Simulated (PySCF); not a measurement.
HO4S, charge -1, singlet, geometry from GFN2-xTB (a state made from the parent by changing its charge) (in this run its highest filled SCF level lies above zero, so its values depend strongly on the basis, on diffuse functions most of all); B3LYP/STO-3G run with PySCF.

PySCF was given this input:
```python
from pyscf import gto, scf, dft

mol = gto.M(
    atom='''
O    -0.62050133    1.34233342   -0.06705270
S    -0.13544151   -0.02776763    0.02131746
O     0.02178019   -0.49165105    1.39326587
O    -0.77967893   -0.96380427   -0.87265814
O     1.43686759    0.08496572   -0.51912808
H     1.69932377    0.66953173    0.18350485
''',
    basis='sto-3g',
    charge=-1,
    verbose=5,
)

mf = dft.RKS(mol)
mf.xc = 'b3lyp'
mf.kernel()
```

What the program printed (banner, timings and long lists left out):

```
PySCF version 2.14.0

[INPUT] verbose = 5
[INPUT] max_memory = 4000
[INPUT] num. atoms = 6
[INPUT] num. electrons = 50
[INPUT] charge = -1
[INPUT] spin (= nelec alpha-beta = 2S) = 0
[INPUT] symmetry False subgroup None
[INPUT] Mole.unit = angstrom
[INPUT] Symbol           X                Y                Z      unit          X                Y                Z       unit  Magmom
[...]
[INPUT] ---------------- BASIS SET ----------------
[INPUT] l, kappa, [nprim/nctr], expnt,             c_1 c_2 ...
[INPUT] O
[...]
                                23.808861         0.53532814
                                6.4436083         0.44463454
[...]
                                1.1695961         0.39951283
                                0.380389          0.70011547
[...]
                                1.1695961         0.60768372
                                0.380389          0.39195739
[INPUT] H
[...]
                                0.62391373        0.53532814
                                0.1688554         0.44463454
[INPUT] S
[...]
                                97.1095183        0.5353281423
                                26.28162542       0.4446345422
[...]
                                7.745117521       0.3995128261
                                2.518952599       0.7001154689
[...]
                                0.5661400518      0.2255954336
                                0.2215833792      0.900398426
[...]
                                7.745117521       0.6076837186
                                2.518952599       0.3919573931
[...]
                                0.5661400518      0.5951670053
                                0.2215833792      0.462001012

nuclear repulsion = 277.037210489406
number of shells = 18
number of NR pGTOs = 90
number of NR cGTOs = 30
basis = sto-3g
ecp = {}

******** <class 'pyscf.dft.rks.RKS'> ********
method = RKS
initial guess = minao
damping factor = 0
level_shift factor = 0
DIIS = <class 'pyscf.scf.diis.CDIIS'>
diis_start_cycle = 1
diis_space = 8
diis_damp = 0
SCF conv_tol = 1e-09
SCF conv_tol_grad = None
SCF max_cycles = 50
direct_scf = True
direct_scf_tol = 1e-13
XC library pyscf.dft.libxc version 7.1.2
    S. Lehtola, C. Steigemann, M. J. T. Oliveira, and M. A. L. Marques,  SoftwareX 7, 1–5 (2018)
XC functionals = b3lyp
    P. J. Stephens, F. J. Devlin, C. F. Chabalowski, and M. J. Frisch,  J. Phys. Chem. 98, 11623 (1994)
radial grids:
    Treutler-Ahlrichs [JCP 102, 346 (1995); DOI:10.1063/1.469408] (M4) radial grids

becke partition: Becke, JCP 88, 2547 (1988); DOI:10.1063/1.454033
pruning grids: <function nwchem_prune>
grids dens level: 3
symmetrized grids: False
atomic radii adjust function: <function treutler_atomic_radii_adjust>
small_rho_cutoff = 0
Set gradient conv threshold to 3.16228e-05
Initial guess from minao.
atom O rad-grids = 75, ang-grids = [ 50  50  50  50  50  50  50  50  50  50  50  50  50  50  50  50  50  50
  50  50  50  50  50  86  86  86  86  86  86  86  86  86 266 266 266 266
 266 266 266 302 302 302 302 302 302 302 302 302 302 302 302 302 302 302
 302 302 302 302 302 266 266 266 266 266 266 266 266 266 266 266 266 266
 266 266 266]
atom S rad-grids = 80, ang-grids = [ 50  50  50  50  50  50  50  50  50  50  50  50  50  50  50  50  50  50
  50  50  50  50  50  50  86  86  86  86  86  86  86  86  86  86  86  86
  86 350 350 350 350 350 350 350 350 350 434 434 434 434 434 434 434 434
 434 434 434 434 434 434 434 434 434 434 350 350 350 350 350 350 350 350
 350 350 350 350 350 350 350 350]
atom H rad-grids = 50, ang-grids = [ 50  50  50  50  50  50  50  50  50  50  50  50  50  50  50  86  86  86
  86 266 266 266 266 266 302 302 302 302 302 302 302 302 302 302 302 302
 302 266 266 266 266 266 266 266 266 266 266 266 266 266]
tot_boxes 2197, boxes in each direction [11 11 11]
Padding 0 grids
tot grids = 85016
nelec by numeric integration = 48.38663279822827
E1 = -1501.5613568762665  E2 = 532.1582190267678  Ecoul = 592.3410456099639  Exc = -60.18282658319611
init E= -692.365927360092
cond(S) = 7.020404137071406
[...]
  mo_energy =
[-8.79497808e+01 -1.92394220e+01 -1.92144988e+01 -1.92081435e+01
 -1.92078544e+01 -7.82796457e+00 -5.76916918e+00 -5.76851111e+00
 -5.76481061e+00 -1.32522654e+00 -1.18807639e+00 -1.17311584e+00
 -1.16915205e+00 -7.09130513e-01 -6.21397580e-01 -5.91295547e-01
 -5.82346139e-01 -5.39611397e-01 -4.36609888e-01 -4.28828950e-01
 -4.24945514e-01 -4.15833352e-01 -4.06847469e-01 -3.93750085e-01
 -3.91100029e-01  4.77106177e-02  1.08993490e-01  2.29725656e-01
  2.46247546e-01  2.66566556e-01]
nelec by numeric integration = 49.99999717610123
E1 = -1518.2792737231737  E2 = 551.2176736915578  Ecoul = 613.3158776253297  Exc = -62.09820393377184
cycle= 1 E= -690.024389542209  delta_E= 2.34  |g|= 1.17  |ddm|= 3.86
[...]
  mo_energy =
[-8.84916286e+01 -1.84885424e+01 -1.81549369e+01 -1.81530476e+01
 -1.81524871e+01 -8.22351411e+00 -6.17638412e+00 -6.17432643e+00
 -6.17396681e+00 -9.66427963e-01 -7.69873371e-01 -6.81213063e-01
 -6.77921361e-01 -3.79185976e-01 -1.34195107e-01 -8.92846610e-02
 -6.48762947e-02 -1.52618437e-02  7.01149347e-02  1.44808593e-01
  2.35795638e-01  2.37848775e-01  2.54613466e-01  2.56327215e-01
  2.74669800e-01  4.56688354e-01  5.56241186e-01  5.95561966e-01
  6.46785761e-01  6.55313149e-01]
nelec by numeric integration = 49.9999984510239
E1 = -1526.715720488811  E2 = 559.5500710946969  Ecoul = 621.1027922513208  Exc = -61.5527211566239
cycle= 2 E= -690.128438904708  delta_E= -0.104  |g|= 1.02  |ddm|= 3.83
[...]
  mo_energy =
[-8.78639684e+01 -1.84314460e+01 -1.83813187e+01 -1.83772940e+01
 -1.83762038e+01 -7.70734431e+00 -5.65527858e+00 -5.65415160e+00
 -5.65091796e+00 -8.24148367e-01 -6.56080590e-01 -6.29620196e-01
 -6.25632373e-01 -2.28422096e-01 -1.30424223e-01 -8.15202367e-02
 -6.85697349e-02  1.03753345e-04  1.31461431e-01  1.35694773e-01
  1.49792469e-01  1.51038768e-01  1.69332552e-01  1.78460697e-01
  1.87217630e-01  5.33994699e-01  5.80449877e-01  6.82393768e-01
  6.90357835e-01  7.00616014e-01]
nelec by numeric integration = 49.999997989471225
E1 = -1521.7978357037478  E2 = 554.289683148433  Ecoul = 615.9672212779147  Exc = -61.67753812948171
cycle= 3 E= -690.470942065908  delta_E= -0.343  |g|= 0.303  |ddm|= 2.25
[...]
  mo_energy =
[-8.78542122e+01 -1.85628548e+01 -1.83778366e+01 -1.83677890e+01
 -1.83670132e+01 -7.69976026e+00 -5.64727546e+00 -5.64637037e+00
 -5.64359348e+00 -8.29959649e-01 -6.96841648e-01 -6.29101448e-01
 -6.21708830e-01 -2.63944135e-01 -1.23207739e-01 -1.04752874e-01
 -6.48468312e-02 -2.79447222e-02  7.03637816e-02  1.26875217e-01
  1.57668937e-01  1.58365632e-01  1.74722326e-01  1.79432693e-01
  1.93656828e-01  4.98418017e-01  5.97518485e-01  6.27897034e-01
  6.95891382e-01  7.06247371e-01]
nelec by numeric integration = 49.999997871095246
E1 = -1522.2556780781638  E2 = 554.7151997562535  Ecoul = 616.4151068631572  Exc = -61.69990710690375
cycle= 4 E= -690.503267832504  delta_E= -0.0323  |g|= 0.0327  |ddm|= 0.553
[...]
  mo_energy =
[-8.78693445e+01 -1.85470558e+01 -1.83936431e+01 -1.83837597e+01
 -1.83830828e+01 -7.71269704e+00 -5.66025510e+00 -5.65934329e+00
 -5.65666229e+00 -8.36609168e-01 -6.94936002e-01 -6.38549303e-01
 -6.31585179e-01 -2.64905092e-01 -1.27929510e-01 -1.05564912e-01
 -7.10730799e-02 -3.21338326e-02  7.66166339e-02  1.24612746e-01
  1.49992956e-01  1.50960803e-01  1.67161189e-01  1.71997111e-01
  1.85712180e-01  4.97138398e-01  5.90367495e-01  6.33039038e-01
  6.88036846e-01  6.98273167e-01]
nelec by numeric integration = 49.99999788812538
E1 = -1522.2813322260536  E2 = 554.7404634270094  Ecoul = 616.4369240105704  Exc = -61.69646058356086
cycle= 5 E= -690.503658309638  delta_E= -0.00039  |g|= 0.00496  |ddm|= 0.0611
[...]
  mo_energy =
[-8.78692177e+01 -1.85479312e+01 -1.83962139e+01 -1.83817112e+01
 -1.83814681e+01 -7.71254834e+00 -5.66010740e+00 -5.65917526e+00
 -5.65652923e+00 -8.36524093e-01 -6.95387311e-01 -6.38767276e-01
 -6.30654268e-01 -2.65256225e-01 -1.27601757e-01 -1.05963688e-01
 -7.06168451e-02 -3.24900919e-02  7.62768900e-02  1.24304496e-01
  1.50577851e-01  1.50886317e-01  1.66884976e-01  1.72865457e-01
  1.86241608e-01  4.97190206e-01  5.90609827e-01  6.32585800e-01
  6.88544484e-01  6.98325249e-01]
nelec by numeric integration = 49.99999788803292
E1 = -1522.2828711932316  E2 = 554.7419969183893  Ecoul = 616.4384947189315  Exc = -61.69649780054213
cycle= 6 E= -690.503663785436  delta_E= -5.48e-06  |g|= 0.00308  |ddm|= 0.0128
[...]
  mo_energy =
[-8.78690176e+01 -1.85480113e+01 -1.83949503e+01 -1.83821076e+01
 -1.83818727e+01 -7.71235453e+00 -5.65990353e+00 -5.65897739e+00
 -5.65634516e+00 -8.36414385e-01 -6.95379709e-01 -6.38404718e-01
 -6.30746868e-01 -2.65268007e-01 -1.27646591e-01 -1.05845605e-01
 -7.06775932e-02 -3.23107678e-02  7.62382010e-02  1.24405139e-01
  1.50581682e-01  1.51160394e-01  1.67230168e-01  1.72740148e-01
  1.86277560e-01  4.97339705e-01  5.90791510e-01  6.32359949e-01
  6.88639393e-01  6.98575185e-01]
nelec by numeric integration = 49.99999788798499
E1 = -1522.2810914150964  E2 = 554.74021384754  Ecoul = 616.4366345799679  Exc = -61.696420732427896
cycle= 7 E= -690.50366707815  delta_E= -3.29e-06  |g|= 6.68e-05  |ddm|= 0.00502
[...]
  mo_energy =
[-8.78690661e+01 -1.85479950e+01 -1.83949747e+01 -1.83821323e+01
 -1.83818976e+01 -7.71239947e+00 -5.65994668e+00 -5.65902226e+00
 -5.65639218e+00 -8.36427756e-01 -6.95362775e-01 -6.38428496e-01
 -6.30767792e-01 -2.65256275e-01 -1.27664188e-01 -1.05847986e-01
 -7.06968562e-02 -3.23219341e-02  7.62503855e-02  1.24396871e-01
  1.50561338e-01  1.51139534e-01  1.67208852e-01  1.72721938e-01
  1.86257362e-01  4.97331960e-01  5.90766038e-01  6.32411134e-01
  6.88614547e-01  6.98554860e-01]
nelec by numeric integration = 49.99999788795891
E1 = -1522.2814220329387  E2 = 554.7405444627457  Ecoul = 616.4369752412885  Exc = -61.69643077854279
cycle= 8 E= -690.503667080787  delta_E= -2.64e-09  |g|= 1.27e-05  |ddm|= 0.000208
[...]
  mo_energy =
[-8.78690615e+01 -1.85479990e+01 -1.83949677e+01 -1.83821298e+01
 -1.83818952e+01 -7.71239655e+00 -5.65994371e+00 -5.65901926e+00
 -5.65638916e+00 -8.36427414e-01 -6.95364471e-01 -6.38426226e-01
 -6.30766952e-01 -2.65257079e-01 -1.27662419e-01 -1.05847741e-01
 -7.06951228e-02 -3.23203128e-02  7.62480267e-02  1.24397759e-01
  1.50563019e-01  1.51142124e-01  1.67211588e-01  1.72723112e-01
  1.86259081e-01  4.97331031e-01  5.90767892e-01  6.32407642e-01
  6.88615453e-01  6.98556151e-01]
nelec by numeric integration = 49.999997887957164
E1 = -1522.2814352025378  E2 = 554.7405576322788  Ecoul = 616.4369884111474  Exc = -61.69643077886857
cycle= 9 E= -690.503667080853  delta_E= -6.59e-11  |g|= 8.76e-07  |ddm|= 2.81e-05
[...]
  mo_energy =
[-8.78690617e+01 -1.85479987e+01 -1.83949673e+01 -1.83821306e+01
 -1.83818951e+01 -7.71239657e+00 -5.65994372e+00 -5.65901929e+00
 -5.65638918e+00 -8.36427391e-01 -6.95364372e-01 -6.38426162e-01
 -6.30767073e-01 -2.65257017e-01 -1.27662486e-01 -1.05847649e-01
 -7.06952288e-02 -3.23202362e-02  7.62481083e-02  1.24397837e-01
  1.50562917e-01  1.51142147e-01  1.67211657e-01  1.72722953e-01
  1.86258990e-01  4.97331045e-01  5.90767898e-01  6.32407715e-01
  6.88615395e-01  6.98556181e-01]
nelec by numeric integration = 49.99999788795794
E1 = -1522.281434002832  E2 = 554.7405564325728  Ecoul = 616.4369872226607  Exc = -61.696430790087916
Extra cycle  E= -690.503667080853  delta_E= -1.14e-13  |g|= 1.56e-06  |ddm|= 4.08e-06
converged SCF energy = -690.503667080853
```
